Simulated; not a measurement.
Db+, 104 electrons, occupied as [Rn] 5f14 6d2 7s2. Method: Dirac Kohn-Sham, Slater X-alpha with alpha = 0.927, spin-unpolarised, spherical densities, point nucleus; open shells are shared between the two j in proportion to 2j + 1; computed with a radial shooting solver on a logarithmic mesh with Libxc functionals.

Radial electron density D(r) = 4 pi r^2 rho(r):

| r (bohr) | D(r) (e/bohr) |
|---|---|
| 0.0004769 | 22.05 |
| 0.0005596 | 26.60 |
| 0.0006515 | 31.71 |
| 0.0007645 | 38.01 |
| 0.00089 | 44.97 |
| 0.001044 | 53.44 |
| 0.001216 | 62.61 |
| 0.001427 | 73.50 |
| 0.001661 | 84.97 |
| 0.001949 | 98.12 |
| 0.002269 | 111.4 |
| 0.002663 | 125.8 |
| 0.0031 | 139.4 |
| 0.003638 | 152.8 |
| 0.004235 | 164.0 |
| 0.00497 | 173.0 |
| 0.005786 | 178.2 |
| 0.00679 | 179.5 |
| 0.007905 | 176.8 |
| 0.009276 | 170.4 |
| 0.0108 | 162.8 |
| 0.01267 | 155.7 |
| 0.01475 | 152.8 |
| 0.01731 | 156.5 |
| 0.02016 | 167.1 |
| 0.02365 | 183.6 |
| 0.02754 | 199.6 |
| 0.03231 | 209.7 |
| 0.03762 | 208.2 |
| 0.04415 | 195.5 |
| 0.05139 | 180.3 |
| 0.06031 | 172.9 |
| 0.07021 | 180.9 |
| 0.08239 | 199.7 |
| 0.09592 | 211.3 |
| 0.1126 | 201.2 |
| 0.131 | 173.4 |
| 0.1538 | 147.0 |
| 0.179 | 143.6 |
| 0.2101 | 157.0 |
| 0.2446 | 160.7 |
| 0.287 | 137.2 |
| 0.3341 | 99.81 |
| 0.3921 | 70.33 |
| 0.4565 | 61.61 |
| 0.5357 | 62.07 |
| 0.6236 | 58.74 |
| 0.7318 | 48.58 |
| 0.8519 | 37.18 |
| 0.9997 | 27.01 |
| 1.164 | 19.39 |
| 1.366 | 12.96 |
| 1.59 | 8.331 |
| 1.866 | 5.091 |
| 2.172 | 3.277 |
| 2.549 | 2.140 |
| 2.968 | 1.388 |
| 3.482 | 0.7787 |
| 4.054 | 0.3745 |
| 4.758 | 0.1359 |
| 5.539 | 0.03969 |
| 6.5 | 0.007910 |
| 7.566 | 0.001220 |
| 8.879 | 0.0001145 |

D(r) has 5 maxima, at r = 0.00658, 0.0342, 0.0975, 0.233, 0.536 bohr, and minima at 0.0148, 0.0603, 0.169, 0.471 bohr, inside which lie 2.16, 10.71, 30.34, 63.78 electrons.

Time and hardware: the calculation behind this took 0.29 s of wall time on one thread (processor not recorded).
